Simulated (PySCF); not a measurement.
A species of formula C5H9ClOSi2 has this rotational fingerprint, computed with PBE0/pcSseg-1 in PySCF (dipole) on a GFN2-xTB geometry, gas phase:

- Rotational constants: A = 1488, B = 646.0, C = 456.7 MHz
- Dipole components: |μa| = 3.70 D, |μb| = 0.49 D, |μc| = 0.01 D
- Inertial defect: -15.23 u·Å²
- κ: -0.63

Question: Which candidate fits, each taken in the one conformer that was computed?
A. `[SiH3:1][O:2][C:3]1=[C:4]([Cl:5])[CH:6]=[CH:7][SiH2:8][CH2:9]1` with Si1–O2–C3–C4 1°, C3–C4–C6–C7 12°, C6–C7–Si8–C9 -20°, C7–Si8–C9–C3 32°, O2–C3–C9–Si8 154°
B. `[OH:1][Si@H:2]1[CH:3]=[CH:4][Si@@H:5]([CH2:6][Cl:7])[CH:8]=[CH:9]1` with H–O1–Si2–C3 -60°, C4–Si5–C6–Cl7 59°, O1–Si2–C3–C4 100°, C3–C4–Si5–C6 -99°, C4–Si5–C8–C9 -19°, O1–Si2–C9–C8 -100°
C. `[Cl:1][CH2:2][C:3]#[C:4][C@@H:5]1[CH2:6][SiH2:7][O:8][SiH2:9]1` with C4–C5–C6–Si7 -157°, C5–C6–Si7–O8 24°, C6–Si7–O8–Si9 -6°, Si7–O8–Si9–C5 -10°
D. `[OH:1][Si@H:2]1[CH:3]=[CH:4][Si@H:5]([CH2:6][Cl:7])[CH:8]=[CH:9]1` with H–O1–Si2–C3 -60°, C4–Si5–C6–Cl7 -175°, O1–Si2–C3–C4 152°, C3–C4–Si5–C6 93°, C4–Si5–C8–C9 25°, O1–Si2–C9–C8 -151°
E. `[CH:1]#[C:2]/[C:3](=[CH:4]/[SiH2:5][O:6][CH3:7])[SiH2:8][Cl:9]` with C3–C4–Si5–O6 1°, C4–Si5–O6–C7 180°, C2–C3–Si8–Cl9 -1°

Answer: E. It is C#C/C(=C/[SiH2]OC)[SiH2]Cl, an asymmetric top. The candidates at the same level (rigid rotor, commonest isotopes):

| SMILES | A (MHz) | B (MHz) | C (MHz) | μa (D) | μb (D) | μc (D) | Δ (u·Å²) | point group | rotor |
| --- | --- | --- | --- | --- | --- | --- | --- | --- | --- |
| ClCC#C[C@@H]1C[SiH2]O[SiH2]1 | 2587 | 371.4 | 338.5 | 0.97 | 2.50 | 0.49 | -62.81 | C1 | near-prolate asymmetric top |
| O[Si@H]1C=C[Si@H](CCl)C=C1 | 2009 | 530.1 | 481.8 | 1.73 | 1.71 | 1.20 | -155.96 | C1 | near-prolate asymmetric top |
| C#C/C(=C/[SiH2]OC)[SiH2]Cl | 1488 | 646.0 | 456.7 | 3.70 | 0.49 | 0.01 | -15.23 | near Cs | asymmetric top |
| O[Si@H]1C=C[Si@@H](CCl)C=C1 | 1274 | 889.2 | 735.7 | 2.05 | 1.99 | 0.00 | -277.96 | Cs | asymmetric top |
| [SiH3]OC1=C(Cl)C=C[SiH2]C1 | 1737 | 701.2 | 512.4 | 0.66 | 0.55 | 0.26 | -25.47 | C1 | asymmetric top |

`ClCC#C[C@@H]1C[SiH2]O[SiH2]1` has A 74 % too high; `O[Si@H]1C=C[Si@H](CCl)C=C1` has A 35 % too high; `O[Si@H]1C=C[Si@@H](CCl)C=C1` has C 61 % too high; `[SiH3]OC1=C(Cl)C=C[SiH2]C1` has A 17 % too high. No structure here is proved a minimum.

Time and hardware: 5 timed runs behind this (PBE0/pcSseg-1 NMR shielding; inputs of 18 atoms) took 76 s to 2.2 min of wall time each (median 1.8 min), on one thread of Arm Neoverse N1 or Intel Xeon at 2.5 GHz. The hosts were shared, so the times are rough.
